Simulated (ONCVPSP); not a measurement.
# PBEsol ONCV dataset for Sr, scalar-relativistic all-electron reference.

- Element: strontium
- Generator: ONCVPSP 4.0.1
- Type: optimised norm-conserving Vanderbilt (ONCV)
- Functional: PBEsol
- Relativity: scalar-relativistic
- Frozen core: [Kr]
- Valence charge: 2
- Reference configuration: 5s1 (charge +1)
- Partial waves: 5s: rc 2.90 bohr, ncon 3, nbas 6, qcut 2.4 1/bohr, 3 projectors, debl 1.6 Ha; p scattering state at 0.17 Ha: rc 2.55 bohr, ncon 3, nbas 6, qcut 2.8 1/bohr, 2 projectors, debl 1.4 Ha; d scattering state at 0.02 Ha: rc 2.90 bohr, ncon 5, nbas 8, qcut 3.7 1/bohr, 3 projectors, debl 3.9 Ha
- Local potential: polynomial inside 1.85 bohr (lpopt 2, dvloc0 3 Ha)
- Core correction: Teter function, fcfact 4.5, rcfact 1.25

In the d channel the program set the typed energies aside and used -0.250, 3.650, 7.550 Ha.

All-electron outer shells of the reference configuration (PBEsol, scalar-relativistic, ld1.x):

```csv
shell,level (eV),outermost node (bohr),outermost maximum (bohr)
5s,-8.34,1.64,3.45
```

(1) Estimate the cutoffs (Ha) at which the residual kinetic energy of the hardest occupied pseudo-wave falls to 1 and 0.1 mHa per electron.

(2) What does a ghost test show?

(3) Tests: 5s2; 5s1.5; 5s1 5p1; 4d0.5 5s1.5. Which has the largest error in its energy relative to the reference configuration, and how large is it?

## Answers

(1) 1.7 Ha and 2.8 Ha. The cutoffs count occupied waves only; projector 3 of the d channel, the hardest unoccupied one, needs 37 Ha at the loose tolerance.

(2) Ghosts flagged at negative energy: p at -21.9 eV; GHOST(+) flagged for s at 92.6 eV, s at 231.8 eV, s at 423.4 eV. A true bound ghost makes a file unfit for plane-wave use.

(3) 5s1 5p1, with -30 meV (all-electron minus pseudo) on -3.58 eV.

Run time: the ONCVPSP run behind this took 5.3 s on one thread (processor not recorded).
